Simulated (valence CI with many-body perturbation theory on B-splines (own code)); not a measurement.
Db⁵⁴⁺: E2, M1 decay

Level of theory: configuration interaction combined with many-body perturbation theory (CI+MBPT): five valence electrons over a frozen Dirac-Fock core [Kr] 4d10, radial functions for each j: 7 s, 7 p, 7 d, 7 f, 4 g, 2 h, with the one-electron correlation potential Σ1 (screened to all orders), the two-electron term Σ2, the three-electron term Σ3, Breit, model QED; selected single and double excitations, second order for the rest, scaled by the run's own slope (own B-spline code, finite nucleus).

The last digits are not significant, and no measured levels were compared; by estimate large intervals hold to a few tenths of a per cent, small ones and those within an open d or f shell to about a per cent. Among the levels kept, up to 480 cm⁻¹ of a level comes from second order outside the variational space, and about a tenth of that is noise between levels of different J, which matters for small intervals. Only levels of the ground parity were solved; by the run's estimate the other parity begins above the list, which can be wrong where configurations are misplaced. The start configuration was taken from a lighter ion of the sequence.

Lines 51 to 100 of 120 in falling wavelength, among levels below 598590 cm⁻¹, chosen from the decays that carry over 1 % of a level's rate. Wavelengths and rates use the calculated energies. Electric multipoles are in the length gauge, E1 and E2 with the static RPA response of the core. S is in atomic units (e²a₀⁴ for E2 and M2, e²a₀⁶ for E3), for M1 in squared Bohr magnetons. Weak lines are less certain than strong ones. Lines between different terms over intervals too small for the method are left out, as are lines whose strength nearly cancels.

Levels are named by their leading jj configuration (3d3/2^4 stands for four electrons in 3d with j = 3/2), which in mixed levels can hold well under half, so a name can repeat and another be missing. Letters in brackets count levels of one name in rising energy.

| λ vac (Å) | Upper | Lower | Type | A (s⁻¹) | S (a.u.) |
| --- | --- | --- | --- | --- | --- |
| 520.6 | (4f5/2^3 4f7/2^2) J=11/2 [a] | (4f5/2^4 4f7/2) J=11/2 [a] | M1 | 1.06e+05 | 6.68e+00 |
| 517.3 | (4f5/2^3 4f7/2^2) J=13/2 [a] | (4f5/2^4 4f7/2) J=13/2 | M1 | 1.60e+05 | 1.15e+01 |
| 514.4 | (4f5/2^3 4f7/2^2) J=5/2 [b] | (4f5/2^4 4f7/2) J=7/2 [b] | M1 | 4.55e+04 | 1.38e+00 |
| 509.8 | (4f5/2^4 4f7/2) J=7/2 [c] | (4f5/2^4 4f7/2) J=9/2 [a] | M1 | 5.71e+03 | 2.25e-01 |
| 507.5 | (4f5/2^3 4f7/2^2) J=11/2 [b] | (4f5/2^4 4f7/2) J=9/2 [b] | M1 | 1.09e+04 | 6.35e-01 |
| 501.6 | (4f5/2^3 4f7/2^2) J=13/2 [a] | (4f5/2^4 4f7/2) J=11/2 [a] | M1 | 8.84e+04 | 5.79e+00 |
| 498.8 | (4f5/2^3 4f7/2^2) J=5/2 [c] | (4f5/2^4 4f7/2) J=5/2 [b] | M1 | 1.99e+04 | 5.50e-01 |
| 498.7 | (4f5/2^3 4f7/2^2) J=7/2 [b] | (4f5/2^4 4f7/2) J=7/2 [b] | M1 | 3.61e+04 | 1.33e+00 |
| 491.3 | (4f5/2^4 4f7/2) J=7/2 [a] | (4f5/2^5) J=5/2 | M1 | 3.16e+05 | 1.11e+01 |
| 489.0 | (4f5/2^3 4f7/2^2) J=9/2 [b] | (4f5/2^4 4f7/2) J=7/2 [b] | M1 | 6.01e+04 | 2.60e+00 |
| 487.7 | (4f5/2^3 4f7/2^2) J=11/2 [a] | (4f5/2^4 4f7/2) J=9/2 [a] | M1 | 1.79e+05 | 9.26e+00 |
| 478.5 | (4f5/2^3 4f7/2^2) J=15/2 [a] | (4f5/2^4 4f7/2) J=15/2 | M1 | 2.49e+05 | 1.62e+01 |
| 468.4 | (4f5/2^3 4f7/2^2) J=9/2 [d] | (4f5/2^4 4f7/2) J=9/2 [b] | M1 | 5.07e+03 | 1.93e-01 |
| 468.3 | (4f5/2^3 4f7/2^2) J=11/2 [c] | (4f5/2^4 4f7/2) J=9/2 [b] | M1 | 6.32e+04 | 2.89e+00 |
| 463.9 | (4f5/2^3 4f7/2^2) J=9/2 [c] | (4f5/2^4 4f7/2) J=7/2 [b] | M1 | 9.83e+04 | 3.64e+00 |
| 461.8 | (4f5/2^4 4f7/2) J=5/2 [a] | (4f5/2^5) J=5/2 | M1 | 2.72e+05 | 5.96e+00 |
| 455.7 | (4f5/2^3 4f7/2^2) J=3/2 [a] | (4f5/2^4 4f7/2) J=1/2 | M1 | 2.38e+05 | 3.34e+00 |
| 447.6 | (4f5/2^3 4f7/2^2) J=1/2 | (4f5/2^4 4f7/2) J=1/2 | M1 | 6.52e+04 | 4.34e-01 |
| 445.2 | (4f5/2^4 4f7/2) J=3/2 [a] | (4f5/2^5) J=5/2 | M1 | 1.66e+05 | 2.17e+00 |
| 444.0 | (4f5/2^3 4f7/2^2) J=5/2 [a] | (4f5/2^4 4f7/2) J=3/2 [a] | M1 | 1.76e+05 | 3.43e+00 |
| 442.7 | (4f5/2^3 4f7/2^2) J=17/2 [a] | (4f5/2^4 4f7/2) J=15/2 | M1 | 2.02e+05 | 1.17e+01 |
| 439.3 | (4f5/2^3 4f7/2^2) J=15/2 [b] | (4f5/2^4 4f7/2) J=13/2 | M1 | 1.34e+05 | 6.73e+00 |
| 428.6 | (4f5/2^3 4f7/2^2) J=5/2 [a] | (4f5/2^4 4f7/2) J=5/2 [a] | M1 | 2.53e+05 | 4.43e+00 |
| 424.1 | (4f5/2^3 4f7/2^2) J=9/2 [a] | (4f5/2^4 4f7/2) J=7/2 [a] | M1 | 5.39e+05 | 1.52e+01 |
| 423.7 | (4f5/2^3 4f7/2^2) J=7/2 [b] | (4f5/2^4 4f7/2) J=9/2 [a] | M1 | 1.68e+05 | 3.78e+00 |
| 420.3 | (4f5/2^3 4f7/2^2) J=9/2 [d] | (4f5/2^4 4f7/2) J=7/2 [b] | M1 | 2.48e+04 | 6.82e-01 |
| 420.3 | (4f5/2^3 4f7/2^2) J=11/2 [b] | (4f5/2^4 4f7/2) J=13/2 | M1 | 1.45e+04 | 4.79e-01 |
| 420.2 | (4f5/2^3 4f7/2^2) J=3/2 [a] | (4f5/2^4 4f7/2) J=3/2 [a] | M1 | 1.40e+05 | 1.54e+00 |
| 420.0 | (4f5/2^3 4f7/2^2) J=9/2 [c] | (4f5/2^4 4f7/2) J=11/2 [a] | M1 | 3.81e+04 | 1.05e+00 |
| 419.8 | (4f5/2^4 4f7/2) J=7/2 [c] | (4f5/2^4 4f7/2) J=5/2 [a] | M1 | 9.27e+03 | 2.03e-01 |
| 418.5 | (4f5/2^3 4f7/2^2) J=13/2 [b] | (4f5/2^4 4f7/2) J=13/2 | M1 | 3.03e+04 | 1.15e+00 |
| 416.7 | (4f5/2^3 4f7/2^2) J=9/2 [b] | (4f5/2^4 4f7/2) J=9/2 [a] | M1 | 7.80e+04 | 2.09e+00 |
| 413.4 | (4f5/2^3 4f7/2^2) J=1/2 | (4f5/2^4 4f7/2) J=3/2 [a] | M1 | 3.66e+05 | 1.92e+00 |
| 412.0 | (4f5/2^3 4f7/2^2) J=5/2 [c] | (4f5/2^4 4f7/2) J=7/2 [b] | M1 | 3.69e+04 | 5.73e-01 |
| 411.3 | (4f5/2^4 4f7/2) J=1/2 | (4f5/2^5) J=5/2 | E2 | 3.03e+01 | 6.36e-04 |
| 409.9 | (4f5/2^3 4f7/2^2) J=11/2 [b] | (4f5/2^4 4f7/2) J=11/2 [a] | M1 | 6.33e+04 | 1.94e+00 |
| 408.2 | (4f5/2^3 4f7/2^2) J=13/2 [b] | (4f5/2^4 4f7/2) J=11/2 [a] | M1 | 1.20e+04 | 4.25e-01 |
| 408.2 | (4f5/2^3 4f7/2^2) J=13/2 [c] | (4f5/2^4 4f7/2) J=13/2 | M1 | 3.25e+03 | 1.15e-01 |
| 407.2 | (4f5/2^3 4f7/2^2) J=7/2 [a] | (4f5/2^4 4f7/2) J=5/2 [a] | M1 | 3.09e+05 | 6.18e+00 |
| 406.5 | (4f5/2^3 4f7/2^2) J=3/2 [a] | (4f5/2^4 4f7/2) J=5/2 [a] | M1 | 3.48e+04 | 3.47e-01 |
| 406.0 | (4f5/2^3 4f7/2^2) J=5/2 [a] | (4f5/2^4 4f7/2) J=7/2 [a] | M1 | 2.06e+05 | 3.06e+00 |
| 398.4 | (4f5/2^3 4f7/2^2) J=9/2 [c] | (4f5/2^4 4f7/2) J=9/2 [a] | M1 | 9.78e+03 | 2.29e-01 |
| 398.3 | (4f5/2^3 4f7/2^2) J=13/2 [c] | (4f5/2^4 4f7/2) J=11/2 [a] | M1 | 7.53e+04 | 2.47e+00 |
| 398.0 | (4f5/2^4 4f7/2) J=7/2 [c] | (4f5/2^4 4f7/2) J=7/2 [a] | M1 | 4.36e+03 | 8.16e-02 |
| 389.2 | (4f5/2^3 4f7/2^2) J=11/2 [b] | (4f5/2^4 4f7/2) J=9/2 [a] | M1 | 1.30e+04 | 3.41e-01 |
| 387.4 | (4f5/2^3 4f7/2^2) J=19/2 | (4f5/2^4 4f7/2) J=15/2 | E2 | 7.38e+00 | 1.15e-03 |
| 386.7 | (4f5/2^3 4f7/2^2) J=7/2 [a] | (4f5/2^4 4f7/2) J=7/2 [a] | M1 | 1.10e+05 | 1.88e+00 |
| 383.9 | (4f5/2^3 4f7/2^2) J=9/2 [d] | (4f5/2^4 4f7/2) J=11/2 [a] | M1 | 1.11e+05 | 2.33e+00 |
| 383.9 | (4f5/2^3 4f7/2^2) J=11/2 [c] | (4f5/2^4 4f7/2) J=11/2 [a] | M1 | 2.21e+04 | 5.56e-01 |
| 379.0 | (4f5/2^3 4f7/2^2) J=5/2 [b] | (4f5/2^4 4f7/2) J=3/2 [a] | M1 | 9.22e+04 | 1.12e+00 |

The run behind this needed 8 min of wall time on one thread of Intel Xeon at 2.3 GHz. The host was shared, so the time is rough.
